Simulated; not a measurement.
Isoelectronic series with 14 electrons, each ion in its NIST ground configuration. All-electron calculation, scalar-relativistic Kohn-Sham, LDA (Slater exchange, Perdew-Wang correlation), spin-polarised, spherical densities, finite nucleus; open shells are filled with parallel spins first (spin-orbit coupling, left out, can overturn this in heavy ions); Fermi nuclear charge, rms radius of each element as measured or else 0.836 A^(1/3) + 0.57 fm. Program: a radial shooting solver on a logarithmic mesh with Libxc functionals. Total energies (hartree) and orbital eigenvalues (eV):

| ion | configuration | E (hartree) | 3p up | 3s down | 3s up |
|---|---|---|---|---|---|
| W60+ | [Ne] 3s2 3p2 | -12039.0119 | -6291.953 | -6698.698 | -6723.689 |
| Pb68+ | [Ne] 3s2 3p2 | -15165.4023 | -8051.961 | -8662.770 | -8691.269 |
| Th76+ | [Ne] 3s2 3p2 | -18773.6680 | -10056.24 | -10968.78 | -11000.93 |
| Cf84+ | [Ne] 3s2 3p2 | -22937.0892 | -12317.84 | -13676.09 | -13712.05 |
| Sg92+ | [Ne] 3s2 3p2 | -27756.5315 | -14851.97 | -16868.73 | -16908.61 |

Cost: 5 timed runs behind this took 0.12 to 0.14 s of wall time each (median 0.13 s), on one thread (processor not recorded).
